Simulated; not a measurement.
Reactions of AlH7SiSn, SMILES `[SiH3][AlH][SnH3]`.

Computed with an electronic-structure code on PBE0-D4/def2-TZVP structures; ΔE is electronic, products minus reactants. CCSD(T)/CBS is the MP2 limit (def2-TZVPP, def2-QZVPP) plus CCSD(T) − MP2 in def2-TZVPP, frozen cores. This one scheme is used for every species. Functionals use def2-TZVPP. B3LYP here is the variant with VWN-RPA as its local correlation; programs differ in this. def2 core potentials past Kr. For Ge, Sn outer-core shells are correlated without core-valence functions, which leaves a few kJ/mol of doubt a bond. Scalar relativity is left out up to krypton. Each species was taken in one conformer, which may not be the lowest. Close contacts that the SMILES don't draw, and that count in the energies: H···Al 1.82 Å in `[AlH2][SiH2][O][AlH][SiH3]`.

| reaction | MP2/CBS(def2) (kJ/mol) | B3LYP-D4 (kJ/mol) | r2SCAN-D4 (kJ/mol) | HF/CBS(def2) (kJ/mol) |
| --- | --- | --- | --- | --- |
| `[SiH3][AlH][SnH3]` + `CC1=C[SiH2]1` → `[CH3][AlH][SnH3]` + `[SiH3]C1=C[SiH2]1` | -47 | -35 | -33 | -37 |
| `[SiH3][AlH][SnH3]` + `O[SiH2][AlH2]` → `[AlH2][SiH2][O][AlH][SiH3]` + `[SnH4]` | -169 | -160 | -187 | -121 |
| `[SiH3][AlH][SnH3]` + BH₃ → `[BH2][AlH][SiH3]` + `[SnH4]` | 84 | 68 | 65 | 69 |
| `[SiH3][AlH][SnH3]` + CH₄ → `[CH3][AlH][SnH3]` + SiH₄ | 5 | 13 | 16 | 6 |
| `[SiH3][AlH][SnH3]` + `N[CH](F)[GeH3]` → `N[CH](F)[SnH3]` + `[SiH3][AlH][GeH3]` | 28 | 23 | 23 | 30 |
| `[SiH3][AlH][SnH3]` + NH₃ → `[NH2][SnH3]` + `[AlH2][SiH3]` | 62 | 62 | 66 | 49 |

Question: Give the CCSD(T)/CBS values in the same order. (An estimate is asked.)

Answer: the program gave: -37, -165, 74, 12, 25, 63 kJ/mol.

Largest T1 diagnostic: 0.015, for `[AlH2][SiH2][O][AlH][SiH3]`.

Wall-clock times of runs on species here (4 to 13 atoms): PBE0-D4/def2-TZVPP single point (17 runs), 0.25 to 13 s each; r2SCAN-D4/def2-TZVPP single point (17 runs), 0.6 to 17 s each; MP2/def2-QZVPP single point (11 runs), 9.5 to 69 s each; PBE0-D4/def2-TZVP vibrational analysis (15 runs), 1.7 s to 7.1 min each. They ran on 2 to 4 threads of various AMD EPYC, Arm Neoverse and Intel Xeon processors (where recorded). Some hosts were shared, and the program was a development build.
